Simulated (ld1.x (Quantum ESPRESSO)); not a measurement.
## Transferability test, TM potential for protactinium

Pa, norm-conserving Troullier–Martins (Kleinman–Bylander form), made with ld1.x (Quantum ESPRESSO) 7.5 (PBE, scalar-relativistic). Core [Xe] 4f14 5d10, reference 5f2 6s2 6p6 6d1 7s0 7p0 (charge +2). Waves: 6p (bound): rc 2.15 bohr; 6d (bound): rc 3.35 bohr; 5f (bound): rc 1.15 bohr; 6s (bound): rc 1.50 bohr. Local part: the s channel. Core correction: a·sin(br)/r model core inside 0.60 bohr.

Energies are relative to the spin-unpolarised reference configuration 5f2 6s2 6p6 6d1 7s0 7p0; without spin polarisation the order of configurations can differ from experiment. Not all tests gave a result: 3 of 7 tests not solved or not reliable. Left out of the table: 5f2 6s2 6p6 6d1 7s2 7p0 (solver errors, printed error -1141 eV); 5f2 6s2 6p6 6d1 7s1 7p0 (solver errors, printed error -1135 eV); 5f2 6s2 6p6 6d1 7s1 7p1 (solver errors, printed error -1149 eV). The frozen-core shift is the all-electron ΔE with the core orbitals held at their reference shape minus the fully relaxed ΔE.

(1) Give the all-electron excitation energy and the error of the potential for: 5f2 6s2 6p6 6d0 7s0 7p0; 5f2 6s2 6p6 6d1 7s0 7p2; 5f2 6s2 6p6 6d2 7s0 7p0; 5f3 6s2 6p6 6d1 7s0 7p0.

Results:

(1)

```tsv
valence configuration	charge	ΔE all-electron (eV)	error AE − PS (meV)	frozen-core shift (meV)
5f2 6s2 6p6 6d0 7s0 7p0	+3	17.887	-14	+4.4
5f2 6s2 6p6 6d1 7s0 7p2	0	-12.060	+47	-5.9
5f2 6s2 6p6 6d2 7s0 7p0	+1	-10.424	-0.5	-2.3
5f3 6s2 6p6 6d1 7s0 7p0	+1	-9.738	-72	+67
```

These tests converged, but a pseudo level misses the all-electron one widely, so the file describes the atom poorly there or has found another state: 5f2 6s2 6p6 6d1 7s0 7p2: empty 7s by 4.0 eV; 5f2 6s2 6p6 6d2 7s0 7p0: empty 7s by 6.0 eV; 5f3 6s2 6p6 6d1 7s0 7p0: empty 7s by 5.6 eV. A variational frozen-core shift is positive and of second order in the change. This column holds negative values, so the frozen-core run of ld1.x carries numerical noise or an error of first order here, and the column gives no more than the rough size of the effect.

The run behind this took 7.1 s on one thread (processor not recorded).
